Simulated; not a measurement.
NbCpOF2 (C₅H₅F₂NbO). Charge 0, multiplicity 1. Geometry PBE0-D4/def2-SVP.

Cartesian coordinates in Å:
```
Nb -1.0119 0.9364 0.1320
C 1.3729 0.0961 0.5152
C 1.1372 0.1474 -0.8762
C 0.0926 -0.7653 -1.1846
C -0.3202 -1.3781 0.0250
C 0.4616 -0.8316 1.0756
H 2.0829 0.7096 1.0692
H 1.6428 0.7991 -1.5880
H -0.3298 -0.9543 -2.1711
H -1.1164 -2.1144 0.1275
H 0.3617 -1.0696 2.1342
O -2.5402 0.5173 -0.4705
F -0.5503 2.5422 -0.7306
F -1.2831 1.3651 1.9422
```

In the def2 sets Nb takes a core potential; there is no spin–orbit coupling. HSE06 is defined as in plane-wave codes, on full-range PBE exchange.

Problem. Estimate the orbital energies around the gap (eV) with PBE-D4/def2-SVP, PBE-D4/def2-TZVPD, B97M-V/def2-TZVPD, PBE0-D4/def2-SVP, HSE06-D4/def2-TZVP.

Solution. 
```
orbital  PBE-D4/def2-SVP  PBE-D4/def2-TZVPD  B97M-V/def2-TZVPD  PBE0-D4/def2-SVP  HSE06-D4/def2-TZVP
HOMO−13           -10.63             -10.67             -11.17            -12.47              -12.04
HOMO−12           -10.51             -10.52             -11.03            -12.36              -11.94
HOMO−11           -10.48             -10.50             -11.02            -12.30              -11.83
HOMO−10           -10.26             -10.35             -10.89            -12.19              -11.75
 HOMO−9           -10.20             -10.29             -10.84            -12.12              -11.65
 HOMO−8           -10.11             -10.19             -10.76            -12.07              -11.63
 HOMO−7           -10.03             -10.03             -10.53            -11.73              -11.26
 HOMO−6            -9.96              -9.98             -10.49            -11.69              -11.20
 HOMO−5            -9.50              -9.65             -10.22            -11.48              -11.10
 HOMO−4            -8.65              -8.70              -9.11            -10.39               -9.93
 HOMO−3            -8.20              -8.28              -8.69             -9.91               -9.47
 HOMO−2            -8.02              -8.10              -8.48             -9.69               -9.26
 HOMO−1            -7.07              -7.07              -7.31             -8.28               -7.80
   HOMO            -6.58              -6.59              -6.84             -7.80               -7.33
   LUMO            -2.75              -2.81              -2.68             -1.93               -2.29
 LUMO+1            -1.76              -1.84              -1.65             -0.96               -1.32
 LUMO+2            -1.75              -1.81              -1.61             -0.94               -1.30
 LUMO+3            -1.42              -1.52              -1.32             -0.63               -1.01
 LUMO+4            -0.35              -0.55              -0.43              0.49               -0.03
 LUMO+5            -0.16              -0.47              -0.23              0.61                0.14
```

Cost: 5 timed runs behind this (inputs of 14 atoms) took 3.6 to 11 s of wall time each (median 7 s), on 2 threads of AMD EPYC 7R13, plus one NVIDIA H100 GPU for 3 of the runs. Among them: PBE-D4/def2-SVP single point, 3.6 s on 2 threads; PBE0-D4/def2-SVP single point, 5.5 s on 2 threads; PBE-D4/def2-TZVPD single point, 7 s on one NVIDIA H100 GPU, with 2 threads; B97M-V/def2-TZVPD single point, 11 s on one NVIDIA H100 GPU, with 2 threads. Launch command of the longest: `dft run in.yaml --threads 2 --pin off --events-out ev --progress --plain --max-ram 32768MiB --backend cuda --devices 0, --max-vram 18GiB`. The times give a sense of scale, and aren't a controlled comparison. The hosts and some GPUs were shared with other jobs. The program was a development build.
